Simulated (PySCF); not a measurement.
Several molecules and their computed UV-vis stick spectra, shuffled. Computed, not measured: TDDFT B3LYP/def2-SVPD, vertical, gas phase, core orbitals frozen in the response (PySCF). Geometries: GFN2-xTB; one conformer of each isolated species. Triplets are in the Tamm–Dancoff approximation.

A. `CC1=C(C)P1N`
B. `F[C@@H](CC(F)(F)F)C(=O)Cl`
C. `C#CCC(=O)Cl`

Lowest singlet levels (six at most, fewer where fewer were computed) with oscillator strengths:

1. 252 nm (f 0.006); 227 nm (f 0.003); 212 nm (f 0.013); 200 nm (f 0.002); 186 nm (f 0.012); 183 nm (f 0.004); T1 4.43 eV
2. 251 nm (f 0.000); 206 nm (f 0.000); 185 nm (f 0.031); 167 nm (f 0.056); 157 nm (f 0.001); 156 nm (f 0.120); T1 4.42 eV
3. 244 nm (f 0.000); 229 nm (f 0.011); 225 nm (f 0.010); 211 nm (f 0.032); 205 nm (f 0.012); 197 nm (f 0.002); T1 4.53 eV

Question: Which spectrum belongs to which structure?

Answer: 1 = C, 2 = B, 3 = A.
- A: S1 at 5.08 eV, HOMO→LUMO (91%); Löwdin shares by element: HOMO phosphorus 40%, nitrogen 31%, carbon 20% or more; LUMO (one of a set within 0.03 eV) carbon 63% or more, phosphorus 12% (atoms not listed hold the other 26%); HOMO -5.93 and LUMO 0.30 eV.
- B: S1 at 4.94 eV, HOMO→LUMO (98%); S1 has the pattern of n→π* at C=O; HOMO -8.96 and LUMO -2.27 eV.
- C: S1 at 4.93 eV, HOMO→LUMO (76%), HOMO-2→LUMO (18%); Löwdin shares by element: HOMO carbon 56% or more, oxygen 18%, chlorine 11%; LUMO carbon 46% or more, oxygen 32%, chlorine 11%; HOMO -8.07 and LUMO -1.74 eV.
A and B have S1 within 0.15 eV of each other; their strongest listed levels stand at 5.87 eV (f 0.032) and 7.95 eV (f 0.120).
B and C have S1 within 0.01 eV of each other; their strongest listed levels stand at 7.95 eV (f 0.120) and 5.86 eV (f 0.013).

Time and hardware: 3 timed runs behind this (TDDFT B3LYP/def2-SVPD; inputs of 9 to 14 atoms) took 14 s to 1.9 min of wall time each, on one thread of Arm Neoverse V1 or Arm Neoverse V2 (where recorded). Some hosts were shared, so the times are rough.
